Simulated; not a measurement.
Reactions of `[CH3][SnH]([F])[BH]Cl`.

Computed with an electronic-structure code on PBE0-D4/def2-TZVP structures; ΔE is electronic, products minus reactants. CCSD(T)/CBS is the MP2 limit (def2-TZVPP, def2-QZVPP) plus CCSD(T) − MP2 in def2-TZVPP, frozen cores. This one scheme is used for every species, atoms too. For atomizations the MP2-based limit and the directly extrapolated one differ by several kJ/mol either way, and by 10 to 25 for some Ge, Se and Sn compounds, so smaller differences from it don't rank the levels. Functionals use def2-TZVPP. No spin–orbit coupling; open shells (•) take unrestricted orbitals. Spin–orbit coupling would lower the free atoms: a little for B, C, Cl, F; strongly for Sn. def2 core potentials past Kr. For Br, Ga, Ge, I, Sn outer-core shells are correlated without core-valence functions, so the limit isn't a true one: a few kJ/mol of doubt a bond, and 10 to 20 or more in all where bonds break to atoms. Scalar relativity is left out up to krypton. Each species was taken in one conformer, which may not be the lowest.

```csv
reaction,PBE0-D4 (kJ/mol),MP2/CBS(def2) (kJ/mol),CCSD(T)/CBS(def2) (kJ/mol)
`[CH3][SnH]([F])[BH]Cl` + `C=CCO` → `OCBCl` + `C=[CH][SnH]([CH3])[F]`,-24,-31,-27
`[CH3][SnH]([F])[BH]Cl` + HI → `[CH3][SnH]([F])[I]` + `BCl`,-126,-143,-132
`[CH3][SnH]([F])[BH]Cl` + H₂ → `[CH3][SnH2][F]` + `BCl`,-26,-19,-23
`[CH3][SnH]([F])[BH]Cl` + HBr → `[CH3][SnH]([F])[Br]` + `BCl`,-119,-130,-123
`[CH3][SnH]([F])[BH]Cl` → B• + C• + Cl• + F• + 5 H• + Sn•,3290,3354,3308
`[CH3][SnH]([F])[BH]Cl` + `[SH][GaH2]` → `Cl[BH][GaH2]` + `[CH3][SnH]([F])[SH]`,40,41,40
`[CH3][SnH]([F])[BH]Cl` + `CCO` → `CC[O][SnH]([CH3])[F]` + `BCl`,-30,-47,-43
`[CH3][SnH]([F])[BH]Cl` + `CC(C)(C)N` → `[CH3][SnH]([F])[NH]C(C)(C)C` + `BCl`,-4,-23,-17
`[CH3][SnH]([F])[BH]Cl` + `C[O][GeH3]` → `ClBC[O][GeH3]` + `[CH3][SnH2][F]`,-11,-6,-6
```

Largest T1 diagnostic: 0.014, for `Cl[BH][GaH2]`.

Wall times of runs on species here (2 to 22 atoms): PBE0-D4/def2-TZVPP single point (20 runs), 0.05 to 9 s each on 2 to 6 threads, plus one NVIDIA H100 GPU for 2 of the runs; PBE0-D4/def2-TZVP vibrational analysis (17 runs), 0.15 s to 5.1 min each on 2 to 4 threads. They ran on various AMD EPYC, Arm Neoverse and Intel Xeon processors (where recorded). Some hosts and some GPUs were shared, and the program was a development build.
